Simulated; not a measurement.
Results at the PBE0-D4/def2-TZVP geometry: HOMO energy (B3LYP/def2-TZVPP) -6.74 eV; HOMO–LUMO gap (PBE0/def2-TZVPP) 6.66 eV; LUMO energy (PBE/def2-TZVPP) -1.30 eV.

Each molecule was computed in one conformer, which needn't be the lowest.

**Question.** Which molecule gave them?
A. `C#CS`
B. `C=C(C)C(=O)OC1CCCCO1`
C. `C#CCOC=C`
D. `O=CCC(F)(F)F`

**Answer.** A. The others give `C#CCOC=C`: -6.75, 7.43, -0.63; `C=C(C)C(=O)OC1CCCCO1`: -7.47, 6.55, -2.12; `O=CCC(F)(F)F`: -7.89, 6.74, -2.56.

B3LYP here is the variant with VWN-RPA as its local correlation; programs differ in this.

Wall times of runs on species here: PBE0-D4/def2-TZVP vibrational analysis (3 runs), 43 s to 2.8 min each. They ran on 2 to 4 threads of Arm Neoverse V2 (where recorded). Some shared hosts; development build.
